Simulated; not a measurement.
Input (PBE0/def2-QZVPP): A basis named .json is the Basis Set Exchange file of that set.

Input:
```yaml
crystal:
  periodic: [false, false, false]
  atoms:
    - {symbol: Br, position_ang: [-0.00000000, -0.00000000, -1.76654860]}
    - {symbol: B, position_ang: [0.00000000, 0.00000000, 0.00000000]}
    - {symbol: Br, position_ang: [0.00000000, 0.00000000, 1.76654860]}
basis:
  gaussian:
    orbitals: def2-QZVPP.json
hamiltonian:
  xc: {name: PBE0}
total_charge: 1
```

End of the output:

```
WARN dft: RAYON_NUM_THREADS=1 ignored (pool sized by the plan → 1); use --threads N
Functional definition: PBE0
integrals: 0.17 GiB planned
1295 factors; their error is unknown
mean field: 1.45 GiB planned
mean field evaluation 1: about -140745.6105 eV, gradient 2.8e1 eV
mean field evaluation 2: about -140744.4390 eV, gradient 3.7e1 eV
mean field evaluation 4: about -140747.0714 eV, gradient 2.1e0 eV
mean field evaluation 8: about -140747.0754 eV, gradient 5.7e-2 eV
mean field evaluation 16: about -140747.4347 eV, gradient 1.5e-5 eV
mean field -140747.43473655 eV, -5172.3728245304 hartree, gradient 9.6e-6 eV, S^2 0.000000; 0 other end points of the search recorded, 0 dependent functions left out
reference -140747.43476319 eV, -5172.3728255095 hartree; 37, 37 occupied and 198, 198 virtual orbitals, 1295 factors
Total energy: -140747.43476319 eV, -5172.3728255095 hartree
```
